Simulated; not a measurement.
Rn+, configuration [Hg] 6p3 6d2 (not the ground configuration). Method: scalar-relativistic Kohn-Sham, exchange-only LDA, spin-unpolarised, spherical densities, point nucleus; computed with a radial shooting solver on a logarithmic mesh with Libxc functionals.

Radial electron density D(r) = 4 pi r^2 rho(r):

```
   r/bohr * D(r) (the largest magnitude, 165, reaches the edge; | marks zero)
 0.003787 |                         *
 0.004479 |                            *
 0.005299 |                                *
 0.006319 |                                    *
 0.007474 |                                      *
 0.008842 |                                       *
  0.01046 |                                       *
  0.01247 |                                      *
  0.01475 |                                     *
  0.01745 |                                   *
  0.02065 |                                   *
  0.02462 |                                     *
  0.02912 |                                          *
  0.03445 |                                                *
  0.04075 |                                                     *
  0.04859 |                                                      *
  0.05748 |                                                   *
    0.068 |                                              *
  0.08044 |                                          *
  0.09592 |                                            *
   0.1135 |                                                 *
   0.1342 |                                                   *
   0.1588 |                                              *
   0.1893 |                                   *
    0.224 |                              *
   0.2649 |                               *
   0.3134 |                                   *
   0.3737 |                                 *
   0.4421 |                        *
   0.5229 |                *
   0.6186 |           *
   0.7377 |         *
   0.8726 |        *
    1.032 |      *
    1.221 |    *
    1.456 |  *
    1.722 | *
    2.038 |*
     2.41 |*
    2.874 |*
      3.4 *
    4.022 *
    4.758 *
    5.673 *
    6.711 *
    7.939 *
    9.391 *
     11.2 *
    13.25 *
```

D(r) has 4 maxima, at r = 0.00973, 0.0467, 0.129, 0.326 bohr, and minima at 0.0192, 0.0824, 0.233 bohr, inside which lie 1.86, 10.91, 30.16 electrons.

Cost: the calculation behind this took 0.24 s of wall time on one thread of Arm Neoverse N1. The host was shared with other jobs, which can slow a run.
